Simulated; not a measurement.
The numbers below are computed, except where a source is named.
All-electron atom: Cm8+ in [Hg] 5f5 6p3. Level of theory: Dirac Kohn-Sham, PBE, spin-unpolarised, spherical densities, finite nucleus; open shells fill j = l - 1/2 first; Fermi nuclear charge, rms radius 5.8153 fm (a radial shooting solver on a logarithmic mesh with Libxc functionals).

Normalised radial functions P(r) = r R(r) (large component), r in bohr:

r,5d3/2
0.001237,0.0002
0.001663,0.0003
0.002218,0.0005
0.002958,0.0010
0.003946,0.0020
0.005263,0.0039
0.007019,0.0076
0.009437,0.0151
0.01259,0.0292
0.01679,0.0555
0.02239,0.1021
0.02986,0.1786
0.03983,0.2902
0.05355,0.4269
0.07142,0.5256
0.09526,0.4857
0.1271,0.2028
0.1695,-0.2920
0.226,-0.7083
0.3015,-0.6232
0.4053,0.1098
0.5406,0.9757
0.721,1.3297
0.9616,1.0259
1.283,0.4971
1.711,0.1465
2.3,0.0221
3.068,0.0016
4.091,0.0000

5d3/2: eigenvalue -233.22 eV, 2 radial nodes at r = 0.144, 0.391 bohr, <r> = 0.782 bohr, 90 % of the charge inside 1.13 bohr.

Cost: the run behind this took 0.24 s of wall time on one thread (processor not recorded).
